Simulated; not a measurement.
The numbers below are computed, except where a source is named.
Species: Ho II. Configuration: [Xe] 4f11 6s0.5 5f0.5 (fractional occupations, a model configuration).

Level of theory: Dirac Kohn-Sham, LDA (Slater exchange, Perdew-Wang correlation), spin-unpolarised, spherical densities, point nucleus; open shells fill j = l - 1/2 first (a radial shooting solver on a logarithmic mesh with Libxc functionals).

Energy parts (eV):
| part | energy |
|---|---|
| total | -343408.18 |
| kinetic | 377829.20 |
| electron-nucleus | -847941.21 |
| Hartree | 133871.97 |
| exchange-correlation | -7168.14 |

Orbitals (lengths in bohr, moments of r in powers of bohr; <r^-3> diverges for s and p1/2):
| orbital | occ. | eigenvalue (eV) | <r^-3> | <r^4> |
|---|---|---|---|---|
| 1s1/2 | 2 | -55395.13 | - | 9.274e-07 |
| 2s1/2 | 2 | -9268.826 | - | 0.0001444 |
| 2p1/2 | 2 | -8825.069 | - | 0.00008853 |
| 2p3/2 | 4 | -7969.067 | 11580 | 0.0001196 |
| 3s1/2 | 2 | -2076.114 | - | 0.005518 |
| 3p1/2 | 2 | -1881.626 | - | 0.004962 |
| 3p3/2 | 4 | -1702.903 | 2506 | 0.006212 |
| 3d3/2 | 4 | -1368.410 | 425.6 | 0.004393 |
| 3d5/2 | 6 | -1329.325 | 373.7 | 0.004708 |
| 4s1/2 | 2 | -416.4303 | - | 0.1353 |
| 4p1/2 | 2 | -339.2503 | - | 0.1523 |
| 4p3/2 | 4 | -298.9845 | 564.5 | 0.1916 |
| 4d3/2 | 4 | -171.7379 | 81.83 | 0.2692 |
| 4d5/2 | 6 | -164.4354 | 70.60 | 0.2903 |
| 4f5/2 | 6 | -12.6039 | 10.05 | 3.143 |
| 4f7/2 | 5 | -11.6242 | 9.579 | 3.644 |
| 5s1/2 | 2 | -59.3133 | - | 5.064 |
| 5p1/2 | 2 | -38.4552 | - | 8.818 |
| 5p3/2 | 4 | -33.3678 | 69.74 | 11.88 |
| 5f5/2 | 0.5 | -2.0619 | 0.01496 | 17980 |
| 5f7/2 | 0 | -2.0605 | 0.01669 | 18040 |
| 6s1/2 | 0.5 | -10.6001 | - | 293.6 |

The highest occupied level is 5f5/2 at -2.062 eV. The density falls to 0.001 e/bohr^3 at r = 3.94 bohr. Summed over all electrons, <r^2> = 100.5 bohr^2, which gives a Langevin (diamagnetic) susceptibility term of -79.6 x 10^-6 cm^3/mol.

The calculation behind this took 0.28 s of wall time on one thread of Arm Neoverse N1. The host was shared with other jobs, which can slow a run.
